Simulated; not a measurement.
C₂H₅FTe (`CC(F)[TeH]`). Charge 0, multiplicity 1. Te takes the def2 core potential. The structure was optimised at the PBE0-D4/def2-TZVP level.

```xyz
9

C    -0.011    0.917   -0.404
C     0.544   -0.275    0.315
F     1.835   -0.519   -0.104
Te   -0.546   -2.127   -0.068
H    -0.035    0.746   -1.481
H    -1.028    1.122   -0.063
H     0.609    1.795   -0.194
H     0.570   -0.136    1.397
H    -1.938   -1.523    0.602
```

What is the dipole moment at r2SCAN/def2-TZVPP? (Best estimate.)

Computed: 1.92 D, with components (-1.06, 1.52, 0.53) D in this frame, pointing from negative to positive charge.

And with PBE, B3LYP, ωB97M-V? (Best estimate.)

The program gave: PBE 1.80 D, B3LYP 1.84 D, ωB97M-V 1.86 D.

Give the Mulliken charges with r2SCAN, PBE, ωB97M-V in def2-TZVPP. (An estimate is asked.)

Computed: 
```json
{"atom": "C1", "r2SCAN": "-0.12", "PBE": "-0.23", "ωB97M-V": "-0.28"}
{"atom": "C2", "r2SCAN": "0.11", "PBE": "0.03", "ωB97M-V": "-0.01"}
{"atom": "F3", "r2SCAN": "-0.22", "PBE": "-0.18", "ωB97M-V": "-0.21"}
{"atom": "Te4", "r2SCAN": "0.01", "PBE": "0.03", "ωB97M-V": "0.05"}
{"atom": "H5", "r2SCAN": "0.07", "PBE": "0.10", "ωB97M-V": "0.12"}
{"atom": "H6", "r2SCAN": "0.05", "PBE": "0.08", "ωB97M-V": "0.10"}
{"atom": "H7", "r2SCAN": "0.06", "PBE": "0.09", "ωB97M-V": "0.11"}
{"atom": "H8", "r2SCAN": "0.07", "PBE": "0.10", "ωB97M-V": "0.13"}
{"atom": "H9", "r2SCAN": "-0.03", "PBE": "-0.03", "ωB97M-V": "-0.02"}
```

B3LYP here is the variant with VWN-RPA as its local correlation; programs differ in this.

Wall times of runs on this molecule (9 atoms): PBE0-D4/def2-TZVPP single point, 2.5 s; B97M-V/def2-TZVPP single point, 6.5 s; wB97M-V/def2-TZVPP single point, 8 s; PBE0-D4/def2-TZVP relaxation, 33 s; PBE0-D4/def2-TZVP vibrational analysis, 2.1 min. They ran on 4 threads of virtual AMD Turin. The hosts were shared, and the program was a development build.
